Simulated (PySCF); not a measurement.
**Eu(CN)3 at several levels of theory**

Computed with PySCF 2.14.0 (density fitting, no spin-orbit coupling) at the geometry relaxed with PBE0:

```xyz
7
Eu(CN)3 (singlet in the valence; each metal's 4f electrons, 6 of them, lie in its core potential, out of spins and levels)
Eu    0.0000    0.0000    0.0000
C     2.3835    0.0000    0.0000
N     3.5502    0.0000    0.0000
C    -1.1917    2.0642    0.0000
N    -1.7751    3.0746    0.0000
C    -1.1918   -2.0642    0.0000
N    -1.7751   -3.0746    0.0000
```

```
level                                              basis    state  HOMO (eV)  gap (eV)  charge on Eu1 (e)  population of f-type functions on Eu1 (polarisation alone where 4f lies in the core)  dipole about the centre of mass (D)  largest force component (eV/Å)
 PBE0  Eu lcecp-1-SVP with ECP52, C def2-SVP, N def2-SVP  singlet      -9.77      6.03               1.44                                                                                  0.04                                 0.00                            0.01
   HF                                           the same  singlet     -12.93     11.76               1.84                                                                                  0.05                                 0.00                            3.80
 BLYP                                           the same  singlet      -7.92      3.48               1.17                                                                                  0.04                                 0.00                            1.63
```

In the lcecp rows the 4f levels are missing from HOMO and gap, and the state counts the valence alone.

Charges are Mulliken's, which hang on the basis. The relaxation used the grid (50, 194), these runs (75, 302) or, all-electron (x2c bases, spin-free X2C Hamiltonian), (99, 590).

Q: What does PBE0 with Eu lcecp-1-TZVP with ECP52, C def2-TZVP, N def2-TZVP give here?

A: state singlet, HOMO (eV) -9.86, gap (eV) 6.05, charge on Eu1 (e) 1.79, population of f-type functions on Eu1 (polarisation alone where 4f lies in the core) 0.04, dipole about the centre of mass (D) 0.00, largest force component (eV/Å) 0.93. Time: 31 s on 2 threads of Arm Neoverse N1, on a shared host, from free ions and atoms.

In the first row's basis the gap widens with exact exchange: 3.5 eV for BLYP (none); 6.0 eV for PBE0 (a fixed share); 11.8 eV for Hartree–Fock (rising or full at long range).

A frequency check found unstable modes (1, the lowest at -23 cm⁻¹), so the relaxed geometry is a saddle point, or these are noise. An lcecp potential fixes the number of 4f electrons, so in runs with it no electron can move into or out of that shell.
